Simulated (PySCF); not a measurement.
Cost against size for one kind of job: GIAO PBE0/pcSseg-1 NMR shielding, non-relativistic, gas phase in PySCF 2.14.0, density-fitted response routines; work: shieldings, charges and field gradients. Hardware: an Arm Neoverse V1 with one thread, on a shared host. The host was shared with other jobs, so the times are rough. Peak memory is the resident size of the whole Python process, interpreter and libraries included.

| species (SMILES) | atoms | electrons | basis functions | SCF cycles | wall time | peak memory |
| --- | --- | --- | --- | --- | --- | --- |
| [H]/N=C\[SiH2]/C=N/C | 14 | 54 | 149 | 13 | ? | ? |
| CBCB(F)Br | 12 | 72 | 156 | 11 | 20 s | 0.68 GiB |
| F[SiH2]C(Cl)(Cl)CCl | 11 | 90 | 167 | 13 | 31 s | 0.75 GiB |
| CO[Si@@H](CCl)CCCl | 18 | 90 | 207 | 14 | ? | ? |
| C#C[SiH2][Si@]([SiH3])([GeH3])C#C | 18 | 108 | 231 | 12 | ? | ? |

Estimate the withheld figures.

`[H]/N=C\[SiH2]/C=N/C`: 14 s, 0.70 GiB; `CO[Si@@H](CCl)CCCl`: 44 s, 0.94 GiB; `C#C[SiH2][Si@]([SiH3])([GeH3])C#C`: 64 s, 1.0 GiB.

Which species took longest, and how many times the shortest run?

`C#C[SiH2][Si@]([SiH3])([GeH3])C#C`, at 64 s: about 4.6 times the shortest (14 s).
